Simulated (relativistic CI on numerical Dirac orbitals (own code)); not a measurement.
Radial Dirac CI calculation of Kr3+.

Command:

```sh
python run_levels.py task.json out
```

Input:

```
atom Kr  Z=36  charge=3  electrons=33
nucleus A=84  rms_radius_fm=4.1884
hamiltonian dirac-coulomb  breit=on  qed=on  c_scale=1.25
orbitals kli  potential=per-configuration
slater_scale 1
correlation none
mixing on
grid step=0.0125 r_max=37.3
scf mixing=0.4 start=thomas-fermi max_iterations=150 tolerance=2e-08 node_fill=0.05
configurations
  [Ar] 3d10 4s2 4p3
  [Ar] 3d10 4s 4p4
  [Ar] 3d10 4s2 4p2 4d
end
```

Output:

```
SCF 1: [Ar] 3d10 4s2 4p3
 iter      energy (Ha)   residual   last orbital (Ha)
    1     -2770.886091   9.87e-01     -1.32286
    2     -2772.392178   2.51e-01     -1.57697
    3     -2772.586632   6.02e-02     -1.75268
    4     -2772.602153   9.53e-03     -1.80509
    5     -2772.601892   9.43e-03     -1.78924
    6     -2772.602431   7.08e-04     -1.79492
    7     -2772.602437   9.96e-05     -1.79537
    8     -2772.602445   4.72e-06     -1.79532
    9     -2772.602445   5.96e-07     -1.79533
   10     -2772.602445   7.79e-09     -1.79533
SCF 2: [Ar] 3d10 4s 4p4
 iter      energy (Ha)   residual   last orbital (Ha)
    1     -2770.218343   1.01e+00     -1.32286
    2     -2771.769924   2.53e-01     -1.57843
    3     -2771.967389   6.11e-02     -1.74770
    4     -2771.982839   9.68e-03     -1.79334
    5     -2771.982699   9.49e-03     -1.77610
    6     -2771.983225   5.80e-04     -1.78190
    7     -2771.983223   1.19e-04     -1.78224
    8     -2771.983232   6.10e-06     -1.78221
    9     -2771.983232   1.67e-06     -1.78222
   10     -2771.983232   3.01e-08     -1.78221
   11     -2771.983232   5.62e-10     -1.78221
SCF 3: [Ar] 3d10 4s2 4p2 4d
 iter      energy (Ha)   residual   last orbital (Ha)
    1     -2770.041036   1.01e+00     -0.82321
    2     -2771.582278   2.56e-01     -0.92817
    3     -2771.782416   6.16e-02     -0.99600
    4     -2771.798189   9.57e-03     -1.00410
    5     -2771.798288   9.08e-03     -0.99010
    6     -2771.798768   4.36e-04     -0.99307
    7     -2771.798739   1.03e-04     -0.99292
    8     -2771.798747   1.20e-05     -0.99288
    9     -2771.798747   4.18e-07     -0.99287
   10     -2771.798747   1.30e-07     -0.99287
   11     -2771.798747   1.71e-09     -0.99287
orbital energies (Ha): 3s -11.3629  3p1/2 -9.0519  3p3/2 -8.8693  3d3/2 -4.7980  3d5/2 -4.7673  4s -2.3611  4p1/2 -1.8152  4p3/2 -1.7953
configuration averages (Ha): Dirac-Coulomb, Breit, QED
  4s2 4p3                      -2772.602445    0.905133    0.873048
  4s 4p4                       -2771.983232    0.905143    0.872157
  4s2 4p2 4d                   -2771.798747    0.904564    0.873084
levels: no., configuration, term, J, E (cm-1), weight
   1 4s2 4p3                4S*  3/2              0.0  0.99
   2 4s2 4p3                2D*  3/2          22052.9  0.96
   3 4s2 4p3                2D*  5/2          22697.0  1.00
   4 4s2 4p3                2P*  1/2          37622.2  1.00
   5 4s2 4p3                2P*  3/2          38547.2  0.96
   6 4s 4p4                 4P   5/2         109871.0  0.88
   7 4s 4p4                 4P   3/2         112081.0  0.88
   8 4s 4p4                 4P   1/2         113235.0  0.88
   9 4s 4p4                 2D   3/2         142230.6  0.74
  10 4s 4p4                 2D   5/2         142617.4  0.74
  11 4s2 4p2 4d             2P   3/2         161669.7  0.68
  12 4s2 4p2 4d             2P   1/2         163771.9  0.63
  13 4s 4p4                 2S   1/2         170296.1  0.69
  14 4s2 4p2 4d             4F   3/2         171513.7  0.98
lowest total energy -2770.927654 Ha
end: converged
```

Against the reference input this run has: start potential thomas-fermi, speed of light × 1.25. The reference run ends at -2783.871302 Ha with Breit and QED terms. With a changed speed of light or nuclear radius the levels are not those of the real ion, and the QED model is not rescaled.

With so few configurations and no correlation, terms lie too far apart (by 10 to 50 % or more near neutrality), their order can be wrong, and levels of other configurations are missing.
